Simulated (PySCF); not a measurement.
Species: (Et2Ga-mu-CCH)2, C12H22Ga2.
Geometry (PBE0-D3(BJ)/def2-SVP, Å), atoms numbered from 1 in this order:
```xyz
36
C12H22Ga2 angstrom
Ga     1.1982    0.9367    0.3344
C      1.3941    2.5087   -0.8479
C      0.2828    2.7004   -1.8705
C      2.4270    0.2458    1.7232
C      3.6929   -0.3852    1.1589
C     -0.7535    1.0253    1.1577
C     -1.3187    1.6926    2.0198
Ga    -1.2062   -0.5712   -0.1755
C     -2.4187    0.1191   -1.5852
C     -3.6700   -0.7365   -1.7593
C     -1.4679   -2.1749    0.9546
C     -0.3909   -2.4254    2.0005
C      0.7524   -0.7205   -0.9406
C      1.4738   -1.3844   -1.6802
H      2.3734    2.4069   -1.3476
H      1.4770    3.3908   -0.1894
H     -0.6979    2.8204   -1.3836
H      0.2022    1.8344   -2.5463
H      0.4453    3.5916   -2.5000
H      1.8738   -0.4718    2.3473
H      2.6720    1.1009    2.3775
H      4.2801    0.3298    0.5590
H      3.4586   -1.2397    0.5032
H      4.3604   -0.7604    1.9533
H     -1.8163    2.2767    2.7760
H     -2.6862    1.1559   -1.3252
H     -1.8487    0.1765   -2.5266
H     -4.2628   -0.7947   -0.8319
H     -4.3379   -0.3390   -2.5424
H     -3.4245   -1.7727   -2.0444
H     -2.4597   -2.0739    1.4288
H     -1.5476   -3.0321    0.2632
H      0.6020   -2.5418    1.5373
H     -0.3193   -1.5878    2.7127
H     -0.5847   -3.3380    2.5894
H      2.1045   -1.9624   -2.3347
```

NICS is the negative of the GIAO shielding at a point without a nucleus: at the ring centre (0) and 1 Å above and below it (1); zz is the component along the ring normal. Level: GIAO PBE0/pcSseg-1 (pcSseg-2 on Ga) (PySCF, non-relativistic, gas phase) on the PBE0-D3(BJ)/def2-SVP geometry, one conformer. Spin–orbit coupling is left out although an atom past zinc is present.

Ring bond lengths (Å), with Mayer bond orders in brackets: Ga1–C6 2.120 (0.49), C6–Ga8 2.129 (0.49), Ga8–C13 2.108 (0.52), C13–Ga1 2.138 (0.46).

**Question.** Give the NICS values of each ring in ppm.

**Answer.** 
```tsv
ring	type	NICS(0)	NICS(1), two faces	NICS(1)zz, two faces	rms pucker (Å)	centre to ring atoms, mean (Å)
Ga1–C6–Ga8–C13	4-membered ring with 2 Ga	-12.2	-4.2 / -4.7	-3.2 / -4.0	0.02	1.50
```

**Question.** What can be read from them?

**Answer.** 
- Ga1–C6–Ga8–C13: mean NICS(1)zz -3.6 ppm, shielded. Ga1, Ga8 have four or more neighbours, so the value isn't read as a sign of a π ring current. NICS(0) lies 8 ppm below the mean NICS(1).

**Question.** How shielded are the nuclei of the rings and their hydrogens (means over atoms taken as equivalent)?

**Answer.** 
```csv
atoms,environment,σ isotropic (ppm),"principal values of the symmetric part, first atom (ppm)"
Ga1 (×2),gallium bonded to 4 C,1427.3,"1184.8, 1252.9, 1807.2"
C6 (×2),carbon bonded to C and 2 Ga,88.6,"-32.3, 7.8, 288.8"
```

Hardware: 2 threads, Intel Xeon 6975P-C (x86_64), no GPU, shared host with 192 logical CPUs at a one-minute load of 37. Cost: 2.4 min wall, 5.2 min CPU (with the writing of density and orbital grids), 4.5 GiB resident at most. This is the whole shielding run at PBE0/pcSseg-1 (pcSseg-2 on Ga), SCF included.
